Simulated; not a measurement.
Reaction: SiH3Br (bromosilane, SMILES [SiH3]Br) → SiH2Br (SMILES [SiH2]Br, doublet) + H (doublet) (the H-Si bond breaks)
Each species at its own B3LYP-D3(BJ)/def2-TZVP minimum.

Wanted: bond dissociation energy (electronic), in kJ/mol. Open shells are spin-unrestricted; no spin-orbit coupling. Cores are frozen in correlated methods (noble-gas shells, and filled d and f shells in the p block). No relativity. CBS(X,Y): correlation extrapolated as X^-3, Hartree-Fock from the larger set. A bracket is a step between two methods taken in the basis named. For partners of very few electrons the exact lower level stands in for a higher one. Spin-orbit terms, left out, reach several kcal/mol where free Br or I atoms form; here Br stays bonded and they are small.

CCSD(T)/CBS(def2-TZVPP,def2-QZVPP) + [CCSDT(Q) - CCSD(T)]/def2-TZVPP + [CCSDTQ - CCSDT(Q)]/def2-SVP gives 401.8 kJ/mol.

**Question.** What does PBE/def2-TZVPD give here, and how do the other levels compare?

**Answer.** PBE gives 372.2 kJ/mol, 29.6 kJ/mol below it. Differences of the others: B3LYP/def2-TZVPD -11.3; PBE0/def2-TZVPD -23.5; wB97M-V/def2-TZVPD -0.5; CCSD(T)/CBS(def2-TZVPP,def2-QZVPP) 0.4 kJ/mol.
